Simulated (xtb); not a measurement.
The xtb input:
```
$ xtb mol.xyz --gfn 0 --uhf 1 --json

# file mol.xyz
8

C      1.19309028    -0.36928823    -0.01550432
C     -0.00932706     0.48045677    -0.15550838
O     -1.20582994    -0.08620026     0.22487613
H     -1.93007401     0.51802160     0.03896304
H     -0.03898534     1.28106100    -0.87783908
H      2.07699739     0.24879310     0.13478836
H      1.06534748    -1.03511733     0.83459159
H      1.37077470    -0.99016743    -0.90343665
```

Question: What is the computed total energy (GFN0-xTB run with xtb)?

Answer: -10.203674 Ha

Question: Estimate the partial charges in atom order that GFN0-xTB returns for this input.

Answer: C1 -0.33, C2 0.10, O3 -0.52, H4 0.28, H5 0.06, H6 0.11, H7 0.16, H8 0.13
